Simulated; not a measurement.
Values are calculated unless marked as measured or tabulated.
Ra51+, configuration [Ar] 3d10 4s2 4p5 4d2 (not the ground configuration). Code: a radial shooting solver on a logarithmic mesh with Libxc functionals. Model: scalar-relativistic Kohn-Sham, PBEsol, spin-unpolarised, spherical densities, finite nucleus; Fermi nuclear charge, rms radius 5.7211 fm.

Normalised radial functions P(r) = r R(r), r in bohr:

```
   r/bohr * 3s (the largest magnitude, 2.86, reaches the edge; | marks zero)
 0.001875                             |      *
 0.002384                             |       *
 0.003006                             |        *
 0.003821                             |         *
 0.004858                             |         *
 0.006176                             |         *
 0.007851                             |         *
 0.009901                             |       *
  0.01259                             |    *
    0.016                             |*
  0.02034                         *   |
  0.02565                   *         |
  0.03261               *             |
  0.04146             *               |
   0.0527                *            |
    0.067                         *   |
  0.08449                             |       *
   0.1074                             |                   *
   0.1365                             |                          *
   0.1736                             |                        *
   0.2189                             |                *
   0.2783                             |       *
   0.3538                             |  *
   0.4497                             *
   0.5717                             *
    0.721                             *
   0.9166                             *
```

3s: eigenvalue -7329.1 eV, 2 radial nodes at r = 0.0169, 0.0728 bohr, <r> = 0.156 bohr, 90 % of the charge inside 0.228 bohr.

The calculation behind this took 0.08 s (wall time) on one thread of Intel Xeon 6975P-C. The host was shared with other jobs.
